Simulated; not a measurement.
A geometry optimisation was started from the structure below. AlGaBr6, start arrangement: direct bond, ends staggered.

```xyz
8

Al     0.0000     0.0000    -1.2163
Ga     0.0000     0.0000     1.2137
Br     2.2647     0.0000    -2.0406
Br    -1.1323     1.9613    -2.0406
Br    -1.1323    -1.9613    -2.0406
Br     1.1370     1.9694     2.0414
Br    -2.2741     0.0000     2.0414
Br     1.1370    -1.9694     2.0414
```
Charge 0, spin multiplicity 1.

Method: PBE0/def2-SVP, restricted.

After 11 energy evaluations the energy has fallen by 72.2 kcal/mol and it ends as separated AlBr3 + Br3Ga (closest contact Al1···Ga2 5.0 Å), SMILES [Br][Al]([Br])[Br].[Br][Ga]([Br])[Br]. Against the start: No longer counted as bonds: Al1–Ga2 (2.43 → 4.96 Å). The end point (C3v): no bound minimum reached, the pieces drift apart (imaginary modes left, in cm⁻¹: 14i, 14i; the symmetry of the start may hold them in an orientation that does not bind).

Final geometry:
```xyz
8

Al     0.0003     0.0000    -2.4803
Ga    -0.0005     0.0000     2.4806
Br     2.2328     0.0000    -2.4603
Br    -1.1158     1.9334    -2.4575
Br    -1.1158    -1.9334    -2.4575
Br     1.1320     1.9611     2.4585
Br    -2.2651     0.0000     2.4579
Br     1.1320    -1.9611     2.4585
```

Another start of this set ends 23.5 kcal/mol lower at this level (three-dimensional, 8 bonds (1 Al with 4 neighbours, 4 Br with 1 neighbour, 2 Br with 2 neighbours, 1 Ga with 4 neighbours); C2v). Distances between the pieces and their soft modes are only loosely converged. Bonds are judged by distance (1.2 times the sum of covalent radii, 1.32 for bridging hydrogen, 1.5 where pieces are held stiffly; atoms across a flat four-ring of two O, N, S or halogen bridges, and doubly bridged s-block atoms, are not joined).
